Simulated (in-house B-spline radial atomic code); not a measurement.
## RPA and G0W0 on CAM-B3LYP: Ts⁵⁺

Configuration [Rn] 5f14 6d10 7s2, mean-field start CAM-B3LYP. Computed with an all-electron radial atomic-structure program (B-spline basis): all electrons, scalar-relativistic (spin-free one-electron X2C), finite nucleus, each spin shell either full or empty, empty states to l = 9 with an (l + 1/2)⁻⁴ tail; G0W0 by contour deformation at full frequency.

The configuration is carried over from the isoelectronic series.

Without the two-electron picture change, the correlation of inner shells comes somewhat too large for so heavy an element.

Command:
```bash
python run_gw.py task.json out
```
Settings (radii: box in bohr, nucleus in fm):
```
Z                        117
electrons                112
configuration            [Rn] 5f14 6d10 7s2
hamiltonian              x2c
method                   camb3lyp
lmax                     9
rms_radius               6.1289
spin_polarised           False
box_radius               10.43
intervals                66
ion_configuration        [Rn] 5f14 6d10 7s1
```

Cost of the run: 18 s on 1 thread of AMD EPYC 7R13 Processor, with other jobs on the host.

Energies (hartree):

```json
{"term": "mean-field total", "value": "-53045.66142"}
{"term": "Hartree-Fock functional on these orbitals", "value": "-53024.70889"}
{"term": "direct second order", "value": "-12.479"}
{"term": "second-order exchange", "value": "2.9844"}
{"term": "SOSEX correction", "value": "2.8486"}
```

Question: What is the RPA correlation energy, and what remains with SOSEX?

Answer: RPA gives -11.126 hartree (-2.7 eV per electron); RPA + SOSEX gives -8.2772, and the second-order doubles -9.4942 hartree (no singles). SOSEX takes back 26 % of the RPA value.

Quasi-particle levels (eV):

| level | occupied | mean field | Σx - vxc | Σc | QP weight | G0W0 |
| --- | --- | --- | --- | --- | --- | --- |
| 7s | yes | -74.50 | -1.70 | ? | ? | ? |
| 6d | yes | -84.16 | -4.47 | -0.65 | 0.961 | -89.28 |
| 5f | yes | -195.77 | -13.09 | 4.57 | 0.885 | -204.29 |
| 7p | no | -46.64 | 3.49 | -1.45 | 0.978 | -44.59 |

G0W0 = mean field + (Σx - vxc) + Σc, with Σc (partial-wave tail included) taken at the quasi-particle energy. Only the outer levels were computed. Levels of low weight are left out.

Question: Where does G0W0 put 7s?

Answer: At -78.27 eV, with Σc = -2.07 eV and a quasi-particle weight of 0.971.

Question: What does it cost to remove one electron (to [Rn] 5f14 6d10 7s1) by differences of total energies, each species on its own start (correlation terms add to the Hartree-Fock functional)?

Answer: CAM-B3LYP 77.44 eV, Hartree-Fock functional 75.63 eV, + RPA 77.97 eV, + RPA + SOSEX 77.53 eV, + second order 78.92 eV.
